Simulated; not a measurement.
Results of a calculation; reference values are marked as such.
Valence configurations of Bk I (all share [Rn]). Level of theory: Dirac Kohn-Sham, PBE, spin-unpolarised, spherical densities, finite nucleus; open shells are shared between the two j in proportion to 2j + 1; Fermi nuclear charge, rms radius 5.82 fm (estimated from 0.836 A^(1/3) + 0.57 fm) (a radial shooting solver on a logarithmic mesh with Libxc functionals). Energies are relative to 5f9 7s2; eigenvalues in eV.

| valence | E (eV) | e(5f5/2) | e(5f7/2) | e(6d3/2) | e(6d5/2) | e(7p1/2) |
|---|---|---|---|---|---|---|
| 5f9 7s2 | 0.000 | -4.312 | -2.859 | - | - | - |
| 5f9 6d0.5 7s1.5 | 1.502 | -4.161 | -2.709 | -1.145 | -0.761 | - |
| 5f9 7s1.5 7p0.5 | 1.523 | -5.168 | -3.712 | - | - | -1.757 |
| 5f9 7s1 7p1 | 3.117 | -5.962 | -4.504 | - | - | -2.137 |
| 5f8 6d1 7s2 | 3.984 | -8.290 | -6.739 | -2.300 | -1.715 | - |
| 5f10 7p1 | 4.497 | -2.217 | -0.861 | - | - | -1.767 |
| 5f8 7s2 7p1 | 5.165 | -10.869 | -9.310 | - | - | -2.606 |
| 5f9 6d2 | 6.020 | -3.994 | -2.545 | -1.198 | -0.847 | - |
| 5f9 7p2 | 6.480 | -7.430 | -5.968 | - | - | -2.790 |
| 5f7 6d2.5 7s1.5 | 12.082 | -11.773 | -10.128 | -2.989 | -2.271 | - |

NIST lists [Rn] 5f9 7s2 as the ground configuration; this level of theory agrees among the configurations tried. The energies are those of spherical spin-averaged densities, not of single terms.

Run times: 10 timed runs behind this took 0.2 to 1.1 s of wall time each (median 0.21 s), on one thread (processor not recorded).
